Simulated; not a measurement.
The same redistribution along the group Mg, Zn, Cd.

Isolated molecules relaxed with PBE0-D4/def2-TZVP; ΔE leaves out vibrations. CCSD(T)/CBS is the MP2 limit (def2-TZVPP, def2-QZVPP) plus CCSD(T) − MP2 in def2-TZVPP, frozen cores. Functionals use def2-TZVPP. B3LYP here is the variant with VWN-RPA as its local correlation; programs differ in this. Elements past krypton have def2 core potentials. For Cd, Mg outer-core shells are correlated without core-valence functions, which leaves a few kJ/mol of doubt a bond. Scalar relativity is left out up to krypton. Each species was taken in one conformer, which may not be the lowest.

```tsv
reaction	HF/CBS(def2) (eV)	CCSD(T)/def2-SVP (eV)	B3LYP-D4 (eV)	CCSD(T)/CBS(def2) (eV)
`[SiH3][O][Mg][O][SiH3]` + `SB(Cl)Cl` → `[SiH3][O][Mg][Cl]` + `[SiH3]OB(S)Cl`	-1.19	-0.92	-0.99	-0.88
`[SiH3][O][Zn][O][SiH3]` + `SB(Cl)Cl` → `[SiH3][O][Zn][Cl]` + `[SiH3]OB(S)Cl`	-1.51	-1.08	-1.26	-1.24
`[SiH3][O][Cd][O][SiH3]` + `SB(Cl)Cl` → `[SiH3][O][Cd][Cl]` + `[SiH3]OB(S)Cl`	-1.79	-1.39	-1.48	-1.46
```

Largest T1 diagnostic: 0.015, for `[SiH3][O][Zn][O][SiH3]`.

Wall-clock times of runs on species here: CCSD(T)/def2-TZVPP single point (6 runs), 8 s to 3 min each. They ran on 2 to 4 threads of various AMD EPYC and Arm Neoverse processors (where recorded), plus one NVIDIA H100 GPU for one of the runs. Some shared hosts and GPUs; development build.
